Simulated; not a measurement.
Reactions of C₂H₇GaO (`C[O][GaH][CH3]`).

Gas-phase electronic energies from the program, PBE0-D4/def2-TZVP geometries. CCSD(T)/CBS adds triple-zeta CCSD(T) − MP2 to the extrapolated MP2 energy (def2 sets, frozen cores). This one scheme is used for every species. DFT in def2-TZVPP. Open shells (•) are unrestricted, without spin–orbit coupling. For Ga, Se outer-core shells are correlated without core-valence functions, which leaves a few kJ/mol of doubt a bond. Scalar relativity is left out up to krypton. Each species was taken in one conformer, which may not be the lowest.

```csv
reaction,HF/CBS(def2) (eV),PBE-D4 (eV),B2PLYP (eV),PBE0-D4 (eV)
`C[O][GaH][CH3]` + CH₃OH → `C[O][GaH][O]C` + CH₄,-0.86,-0.71,-0.81,-0.70
`C[O][GaH][CH3]` + H₂ → `C[O][GaH2]` + CH₄,-0.60,-0.32,-0.39,-0.35
`C[O][GaH][CH3]` + H₂ → `[CH3][GaH2]` + CH₃OH,0.32,0.56,0.55,0.48
`C[O][GaH][CH3]` → `[CH3][GaH2]` + `C=O`,1.53,1.83,1.76,1.91
`C[O][GaH][CH3]` + `[CH3]`• → `C[O][Ga][CH3]`• + CH₄,-0.95,-1.41,-1.29,-1.30
`C[O][GaH][CH3]` + `C[SeH]` → `[CH3][GaH][Se]C` + CH₃OH,-0.43,-0.50,-0.42,-0.55
`C[O][GaH][CH3]` → `CO[CH2][GaH2]`,1.70,1.72,1.80,1.72
`C[O][GaH][CH3]` + `C=N` → `C=[N][GaH][CH3]` + CH₃OH,0.43,0.36,0.41,0.37
`C[O][GaH][CH3]` + HCl → `[CH3][GaH][Cl]` + CH₃OH,-0.87,-0.68,-0.69,-0.76
`C[O][GaH][CH3]` + H₂O → `C[O][GaH][OH]` + CH₄,-0.94,-0.75,-0.86,-0.74
```

(1) Give the CCSD(T)/CBS values in the same order. (Best estimate.)

Largest T1 diagnostic: 0.016, for `C[O][Ga][CH3]`•.

Answers

(1) The program gave: -0.73, -0.29, 0.58, 1.87, -1.18, -0.50, 1.81, 0.41, -0.68, -0.75 eV.

Wall-clock times of runs on species here (2 to 12 atoms): PBE-D4/def2-TZVPP single point (19 runs), 0.1 to 3.9 s each on 2 to 4 threads; PBE0-D4/def2-TZVP vibrational analysis (18 runs), 0.15 s to 3.6 min each on 2 to 4 threads, plus one NVIDIA H100 GPU for one of the runs. They ran on various AMD EPYC and Arm Neoverse processors (where recorded). Some hosts and some GPUs were shared, so the times are rough. The program was a development build.
